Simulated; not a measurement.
The numbers below are computed, except where a source is named.
Bh6+, 101 electrons, occupied as [Rn] 5f14 6d1 (the NIST ground configuration).

Level of theory: scalar-relativistic Kohn-Sham, SCAN, spin-polarised, spherical densities, finite nucleus; open shells are filled with parallel spins first (spin-orbit coupling, left out, can overturn this in heavy ions); meta-GGA in the generalised Kohn-Sham scheme; Fermi nuclear charge, rms radius 5.97 fm (estimated from 0.836 A^(1/3) + 0.57 fm) (a radial shooting solver on a logarithmic mesh with Libxc functionals).

Energy parts (Ry):
part                        energy
total                  -82957.2010
kinetic                105817.5677
electron-nucleus      -216991.7976
Hartree                 29465.0658
exchange-correlation    -1248.0370

Orbitals (lengths in bohr, moments of r in powers of bohr):
\begin{tabular}{lrrrrr}
orbital & occ. & eigenvalue (Ry) & <r> & <r^4> & <r^2> \\ \hline
1s up & 1 & -12502.28 & 0.01069 & 8.310e-08 & 0.0001649 \\
1s down & 1 & -12502.28 & 0.01069 & 8.310e-08 & 0.0001649 \\
2s up & 1 & -2496.452 & 0.04481 & 0.00001043 & 0.002410 \\
2s down & 1 & -2496.450 & 0.04481 & 0.00001043 & 0.002410 \\
2p up & 3 & -1935.584 & 0.04411 & 0.00001161 & 0.002396 \\
2p down & 3 & -1935.582 & 0.04411 & 0.00001161 & 0.002396 \\
3s up & 1 & -665.2152 & 0.1164 & 0.0003682 & 0.01557 \\
3s down & 1 & -665.2146 & 0.1164 & 0.0003682 & 0.01557 \\
3p up & 3 & -514.0801 & 0.1246 & 0.0005118 & 0.01807 \\
3p down & 3 & -514.0792 & 0.1246 & 0.0005118 & 0.01807 \\
3d up & 5 & -412.8360 & 0.1146 & 0.0004085 & 0.01534 \\
3d down & 5 & -412.8343 & 0.1146 & 0.0004085 & 0.01534 \\
4s up & 1 & -189.1048 & 0.2489 & 0.006954 & 0.06989 \\
4s down & 1 & -189.1018 & 0.2489 & 0.006954 & 0.06989 \\
4p up & 3 & -140.0056 & 0.2754 & 0.01072 & 0.08611 \\
4p down & 3 & -140.0034 & 0.2754 & 0.01072 & 0.08611 \\
4d up & 5 & -101.2513 & 0.2845 & 0.01311 & 0.09300 \\
4d down & 5 & -101.2485 & 0.2845 & 0.01311 & 0.09300 \\
4f up & 7 & -63.99147 & 0.2721 & 0.01242 & 0.08553 \\
4f down & 7 & -63.98862 & 0.2721 & 0.01242 & 0.08553 \\
5s up & 1 & -50.37650 & 0.4975 & 0.1060 & 0.2765 \\
5s down & 1 & -50.36715 & 0.4975 & 0.1060 & 0.2765 \\
5p up & 3 & -34.35797 & 0.5690 & 0.1855 & 0.3630 \\
5p down & 3 & -34.35202 & 0.5691 & 0.1856 & 0.3631 \\
5d up & 5 & -20.55666 & 0.6472 & 0.3325 & 0.4745 \\
5d down & 5 & -20.55257 & 0.6471 & 0.3321 & 0.4744 \\
5f up & 7 & -7.90365 & 0.8204 & 1.084 & 0.7893 \\
5f down & 7 & -7.89070 & 0.8184 & 1.067 & 0.7847 \\
6s up & 1 & -12.30638 & 1.050 & 2.116 & 1.227 \\
6s down & 1 & -12.27907 & 1.048 & 2.096 & 1.222 \\
6p up & 3 & -8.30925 & 1.292 & 4.900 & 1.859 \\
6p down & 3 & -8.25653 & 1.287 & 4.814 & 1.844 \\
6d up & 1 & -4.99156 & 1.680 & 14.43 & 3.152 \\
\end{tabular}

The highest occupied level is 6d up at -67.914 eV. Spin moment in Bohr magnetons: 1. The density falls to 0.001 e/bohr^3 at r = 2.93 bohr.

Empty levels of this run are not shown, since the potential may be unsettled where no density lies.

The run behind this took 0.3 s of wall time on one thread (processor not recorded).
